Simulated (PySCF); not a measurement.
The vertical singlet excitations below were computed for one of the candidates. Method used: TDDFT wB97X-D/def2-SVPD, vertical, gas phase, core orbitals frozen in the response in PySCF 2.14.0, density-fitted response routines. Geometries: GFN2-xTB, one conformer each.

```tsv
state	λ (nm)	f
S1	326.2	0.0004
S2	268.4	0.139
S3	231.3	0.027
S4	226.7	0.0000
S5	216.0	0.0088
S6	211.9	0.308
S7	200.8	0.0013
S8	197.9	0.156
```

Triplets computed (Tamm–Dancoff): 3.19, 3.35, 3.67 eV.

Orbital energies (eV): HOMO-3 -11.12, HOMO-2 -10.65, HOMO-1 -9.96, HOMO -9.56, LUMO -1.06, LUMO+1 -0.10, LUMO+2 1.30.

Question: Which candidate is it?
A. `c1cccc(c1O)N=C`
B. `CC(=O)C1=C(C#N)OC=P1`
C. `N#C/C=C\C=C=CCO`

Answer: B. Its S1, at 3.80 eV, is the lowest among the candidates; the nearest of the others has S1 at 4.23 eV. S1 is HOMO-1→LUMO (83%). Löwdin shares by element: HOMO carbon 44% or more, phosphorus 25%, nitrogen 8% (atoms not listed hold the other 22%); LUMO carbon 45% or more, oxygen 14% or more (atoms not listed hold the other 41%). At the same level the other candidates give, for their lowest levels:
- `N#C/C=C\C=C=CCO`: 283 nm (f 0.048); 276 nm (f 0.146); 226 nm (f 0.001); 214 nm (f 0.032); 194 nm (f 0.002); T1 2.78 eV; HOMO -9.01, LUMO -0.61 eV
- `C=Nc1ccccc1O`: 293 nm (f 0.153); 265 nm (f 0.018); 235 nm (f 0.138); 205 nm (f 0.194); 194 nm (f 0.162); T1 3.15 eV; HOMO -8.16, LUMO 0.08 eV

Shape of the structure used: `[CH3:1][C:2](=[O:3])[c:4]1[p:5][cH:6][o:7][c:8]1[C:9]#[N:10]`: C1–C2–C4–P5 180°.

Run times: 3 timed runs behind this (TDDFT wB97X-D/def2-SVPD; inputs of 14 to 16 atoms) took 83 s to 2.7 min of wall time each, on one thread of Arm Neoverse V1 (where recorded). Some hosts were shared, so the times are rough.
